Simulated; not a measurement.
Ra XIX, configuration [Xe] 4f14 5d2.

Calculated with a radial shooting solver on a logarithmic mesh with Libxc functionals: Dirac Kohn-Sham, LB94 model potential, spin-unpolarised, spherical densities, finite nucleus; open shells fill j = l - 1/2 first; Fermi nuclear charge, rms radius 5.7211 fm.

Energy parts (hartree):
kinetic: 29923.1037
electron-nucleus: -62859.9574
Hartree: 8435.8973
(The LB94 potential has no energy functional, so no total or exchange-correlation energy is given.)

Orbitals (lengths in bohr, moments of r in powers of bohr; <r^-3> diverges for s and p1/2; r(max) is where P^2 peaks):
| orbital | occ. | eigenvalue (hartree) | <r^2> | <r^-3> | r(max) | <r^4> |
|---|---|---|---|---|---|---|
| 1s1/2 | 2 | -3844.469 | 0.0002957 | - | 0.008778 | 2.464e-07 |
| 2s1/2 | 2 | -718.3233 | 0.004383 | - | 0.05184 | 0.00003411 |
| 2p1/2 | 2 | -693.2454 | 0.003041 | - | 0.03734 | 0.00001968 |
| 2p3/2 | 4 | -579.3917 | 0.004210 | 30260 | 0.04581 | 0.00003480 |
| 3s1/2 | 2 | -188.9732 | 0.02832 | - | 0.1461 | 0.001215 |
| 3p1/2 | 2 | -177.3517 | 0.02551 | - | 0.1354 | 0.001036 |
| 3p3/2 | 4 | -151.4348 | 0.03167 | 7364 | 0.1523 | 0.001568 |
| 3d3/2 | 4 | -132.3939 | 0.02389 | 1307 | 0.1175 | 0.001004 |
| 3d5/2 | 6 | -127.0052 | 0.02555 | 1030 | 0.1221 | 0.001134 |
| 4s1/2 | 2 | -56.72143 | 0.1330 | - | 0.3261 | 0.02535 |
| 4p1/2 | 2 | -51.52899 | 0.1331 | - | 0.3223 | 0.02601 |
| 4p3/2 | 4 | -44.93083 | 0.1615 | 1887 | 0.3557 | 0.03800 |
| 4d3/2 | 4 | -36.46125 | 0.1624 | 312.8 | 0.3443 | 0.04068 |
| 4d5/2 | 6 | -35.22522 | 0.1716 | 240.1 | 0.3541 | 0.04523 |
| 4f5/2 | 6 | -24.13892 | 0.1678 | 58.17 | 0.3036 | 0.05023 |
| 4f7/2 | 8 | -23.82441 | 0.1724 | 54.76 | 0.3080 | 0.05283 |
| 5s1/2 | 2 | -22.04380 | 0.5495 | - | 0.6749 | 0.4164 |
| 5p1/2 | 2 | -20.00576 | 0.5902 | - | 0.6940 | 0.4852 |
| 5p3/2 | 4 | -18.30059 | 0.6968 | 494.4 | 0.7588 | 0.6711 |
| 5d3/2 | 2 | -15.14848 | 0.8174 | 74.20 | 0.8111 | 0.9413 |
| 5d5/2 | 0 | -14.85651 | 0.8521 | 57.34 | 0.8302 | 1.020 |

The highest occupied level is 5d3/2 at -412.21 eV. For comparison, the ionisation energy in NIST's Atomic Spectra Database is 409 eV (theoretical). In exact Kohn-Sham theory the highest level is minus the ionisation energy, but local and semilocal functionals leave it too shallow, through self-interaction and a potential that decays too fast; potentials with the right tail come closer. Summed over all electrons, <r^2> = 12.46 bohr^2, which gives a Langevin (diamagnetic) susceptibility term of -9.87 x 10^-6 cm^3/mol. The electron density at the nucleus is 4.438e+06 e/bohr^3. The density falls to 0.001 e/bohr^3 at r = 1.84 bohr.

Beside tabulated values, note that spin-unpolarised runs miss the spin-polarisation part of the exchange energy of open shells.

Run time: the run behind this needed 0.24 s on one thread (processor not recorded).
